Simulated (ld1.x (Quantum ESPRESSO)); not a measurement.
# Building the ultrasoft potential for berkelium (Bk) (PBE, non-relativistic).

berkelium, ultrasoft, made with ld1.x (Quantum ESPRESSO) 7.5 (PBE, non-relativistic). Core [Xe] 4f14 5d10, reference 5f8 6s2 6p6 6d0 7s0 7p0 (charge +3). Waves: 6s (bound): rcut 1.90, rcutus 2.15 bohr; 7s (bound, empty): rcut 1.90, rcutus 2.15 bohr; 6p (bound): rcut 2.45, rcutus 3.25 bohr; 7p (bound, empty): rcut 2.45, rcutus 3.25 bohr; 6d (bound, empty): rcut 2.75, rcutus 3.00 bohr; 6d channel at -0.8 Ry: rcut 2.75, rcutus 3.00 bohr; 5f (bound): rcut 0.75, rcutus 0.95 bohr; 5f channel at -1.35 Ry: rcut 0.75, rcutus 0.95 bohr. Local part: all-electron potential smoothed inside 1.05 bohr (lloc = -2). Core correction: Bessel-smoothed model core, default radius (core density twice the valence density). Augmentation charge: PSQ, radius 0.55 bohr.

All-electron outer shells of the reference configuration (PBE, non-relativistic, ld1.x):

| shell | level (eV) | outermost node (bohr) | outermost maximum (bohr) |
| --- | --- | --- | --- |
| 5p | -254.68 | 0.40 | 0.68 |
| 5d | -155.07 | 0.40 | 0.72 |
| 6s | -63.30 | 0.81 | 1.42 |
| 6p | -47.35 | 0.85 | 1.53 |
| 5f | -39.22 | 0.38 | 0.85 |
| 6d | -24.37 | 0.95 | 1.96 |
| 7s | -20.22 | 1.81 | 3.24 |
| 7p | -16.11 | 2.02 | 3.67 |

Task: Does the generator finish with these settings?

Result: No. ld1.x (Quantum ESPRESSO) 7.5 stopped with "find_q: too many iterations": no Bessel wave vectors were found that match the logarithmic derivative at the chosen radius.

Run time: the run behind this lasted 0.15 s of wall time on one thread (processor not recorded).
